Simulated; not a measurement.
Reaction (ligand exchange at the In–C bond): `C#[C][In]([F])[Cl]` + H–F → `[F][In]([F])[Cl]` + `C#C`

Computed with an electronic-structure code on PBE0-D4/def2-TZVP structures; ΔE is electronic, products minus reactants. CBS: MP2 limit from def2 TZ/QZ plus the TZ coupled-cluster correction, frozen cores. This one scheme is used for every species. Functionals use def2-TZVPP. B3LYP here is the variant with VWN-RPA as its local correlation; programs differ in this. HSE06 is defined as in plane-wave codes. Elements past krypton have def2 core potentials. For In outer-core shells are correlated without core-valence functions, which leaves a few kJ/mol of doubt a bond.

CCSD(T)/CBS gives -0.11 eV.

(1) Another level gave -0.28 eV. Which?
A. HSE06/def2-TZVPP
B. SCS-MP2/def2-TZVPP
C. r2SCANh-D4/def2-TZVPP
D. B3LYP/def2-TZVPP

Largest T1 diagnostic among the species: 0.016.

Answers

(1) D. B3LYP -0.28, SCS-MP2/def2-TZVPP -0.06, r2SCANh-D4 -0.20, HSE06 -0.15 eV.

From r2SCAN to r2SCAN0 (25 % exact exchange), in def2-TZVPP and without D4, ΔE moves by +0.09 eV. In def2-TZVPP, CCSD(T) changes the Hartree–Fock value by +0.19 eV (the triples alone add +0.01 eV) and MP2 changes it by +0.24 eV. The D4 term adds +0.05 eV with B3LYP and +0.03 eV with PBE0; it sums over pairs of atoms, weighted by their polarisabilities, and B3LYP, whose exchange is more repulsive, gets the larger term.

CCSD(T)/CBS has its own doubt, a few kJ/mol and more with outer-core shells, so smaller differences from it don't rank the levels.

Wall-clock times of runs on species here (2 to 6 atoms): PBE0-D4/def2-TZVPP single point (4 runs), 0.15 to 2.4 s each; r2SCANh-D4/def2-TZVPP single point (4 runs), 0.45 to 4.1 s each; PBE0-D4/def2-TZVP relaxation (4 runs), 0.76 to 28 s each; CCSD(T)/def2-TZVPP single point (4 runs), 0.25 to 96 s each; PBE0-D4/def2-TZVP vibrational analysis (4 runs), 1.2 to 89 s each. They ran on 2 to 4 threads (processor not recorded). The program was a development build.
